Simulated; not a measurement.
Someone proposes this structure and relaxes it. ClH5OSi2, drawn as O[SiH2][SiH2]Cl.

```xyz
9

Si     0.7192    -0.4835     0.0021
Si    -1.3983     0.2161    -0.1068
Cl    -1.5026     1.9260    -1.3102
O      1.6943     0.7577     0.6751
H      1.1958    -0.8042    -1.3516
H      0.7945    -1.6832     0.8491
H     -2.2350    -0.8450    -0.6865
H     -1.8769     0.5374     1.2459
H      2.6091     0.3787     0.6829
```
Charge 0, spin multiplicity 1.

Level of theory: PBE/def2-TZVP, restricted.

After 11 energy evaluations the energy has fallen by 18.83 kJ/mol and the intended bonds are there. The end point (C1): minimum.

Final geometry:
Bonds (Å): Si1–Si2 2.352, Si1–O4 1.669, Si1–H5 1.501, Si1–H6 1.504, Si2–Cl3 2.079, Si2–H7 1.497, Si2–H8 1.495, O4–H9 0.970; angles (°): Si2–Si1–O4 107.0, Si2–Si1–H5 110.1, Si2–Si1–H6 108.8, O4–Si1–H5 111.9, O4–Si1–H6 111.8, H5–Si1–H6 107.2, Si1–Si2–Cl3 110.6, Si1–Si2–H7 109.6, Si1–Si2–H8 112.2, Cl3–Si2–H7 107.8, Cl3–Si2–H8 107.8, H7–Si2–H8 108.7, Si1–O4–H9 116.6.

Another start of this set ends 108.1 kJ/mol lower at this level ([SiH3]O[SiH2]Cl; C1). Bonds are judged by distance (1.2 times the sum of covalent radii, 1.32 for bridging hydrogen, 1.5 where pieces are held stiffly; atoms across a flat four-ring of two O, N, S or halogen bridges, and doubly bridged s-block atoms, are not joined).
